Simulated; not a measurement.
C6H7, charge +1, singlet, at a GFN2-xTB geometry (a state made from the parent by changing its charge). Base run: HF/def2-SV(P).

The input:
Input:
```yaml
crystal:
  periodic: [false, false, false]
  atoms:
    - {symbol: C, position_ang: [0.53129018, -1.14062030, 0.27556791]}
    - {symbol: C, position_ang: [-0.72586367, -1.29826112, 0.37944292]}
    - {symbol: C, position_ang: [-1.34309285, -0.04148226, -0.32432442]}
    - {symbol: C, position_ang: [-0.51399384, 1.22036107, -0.05962024]}
    - {symbol: C, position_ang: [0.96151262, 1.01335496, -0.15620429]}
    - {symbol: C, position_ang: [1.51195673, -0.21101310, 0.03408114]}
    - {symbol: H, position_ang: [-1.36781002, -2.06845831, 0.75834652]}
    - {symbol: H, position_ang: [-1.42998316, -0.24621540, -1.39493332]}
    - {symbol: H, position_ang: [-2.34574478, 0.05175103, 0.09601618]}
    - {symbol: H, position_ang: [-0.82444194, 1.99625825, -0.76250300]}
    - {symbol: H, position_ang: [-0.71425667, 1.60340929, 0.95086055]}
    - {symbol: H, position_ang: [1.59677992, 1.84588053, -0.42605219]}
    - {symbol: H, position_ang: [2.55460161, -0.43666095, -0.11539269]}
basis:
  gaussian:
    orbitals: def2-SV_P_.json
hamiltonian:
  xc: hf
total_charge: 1
```
The basis file holds def2-SV(P) in the JSON format of the Basis Set Exchange.

The base run was repeated with changes; each row names its change, and settings that it needs were set with it.

```json
[
 {"change": "base", "E (Eh)": "-230.70883"},
 {"change": "functional = BHLYP", "E (Eh)": "-232.10743"},
 {"change": "functional = SVWN5", "E (Eh)": "-230.09799"},
 {"change": "functional = pbe", "E (Eh)": "___"},
 {"change": "functional = b3lyp; dispersion = d3bjatm", "E (Eh)": "-232.28197"},
 {"change": "functional = lc_wpbe", "E (Eh)": "___"},
 {"change": "functional = pbe; dispersion = d3bj", "E (Eh)": "___"},
 {"change": "functional = cam_b3lyp", "E (Eh)": "___"},
 {"change": "functional = b3lyp", "E (Eh)": "-232.26201"},
 {"change": "functional = pbe0", "E (Eh)": "-231.97614"},
 {"change": "functional = PBE0-DH", "E (Eh)": "-231.94974"},
 {"change": "functional = B2PLYP", "E (Eh)": "-231.97796"},
 {"change": "functional = revpbe", "E (Eh)": "-232.20248"}
]
```

**Question.** Complete the blanks.

**Answer.** 
- functional = pbe, E (Eh): -231.95191
- functional = lc_wpbe, E (Eh): -232.08870
- functional = pbe; dispersion = d3bj, E (Eh): -231.96360
- functional = cam_b3lyp, E (Eh): -232.11422

Total energies compare only within one method and basis.
